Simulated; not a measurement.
The berkelium ion Bk39+, configuration [Kr] 4d10 4f12. Method: Dirac Kohn-Sham, BLYP, spin-unpolarised, spherical densities, finite nucleus; open shells fill j = l - 1/2 first; Fermi nuclear charge, rms radius 5.82 fm (estimated from 0.836 A^(1/3) + 0.57 fm); computed with a radial shooting solver on a logarithmic mesh with Libxc functionals.

Normalised radial functions P(r) = r R(r) (large component), r in bohr:

r          4f7/2
0.001731  0.0000
0.002481  0.0000
0.003585  0.0000
0.005138  0.0000
0.007364  0.0002
0.01056   0.0006
0.01525   0.0023
0.02186   0.0081
0.03133   0.0272
0.04527   0.0864
0.06489   0.2389
0.093     0.5706
0.1333    1.1227
0.1926    1.7297
0.2761    1.9090
0.3957    1.3965
0.5717    0.5713
0.8195    0.1060

4f7/2: eigenvalue -1769.3 eV, 0 radial nodes, <r> = 0.303 bohr, 90 % of the charge inside 0.458 bohr.

Cost: the calculation behind this took 0.12 s of wall time on one thread (processor not recorded).
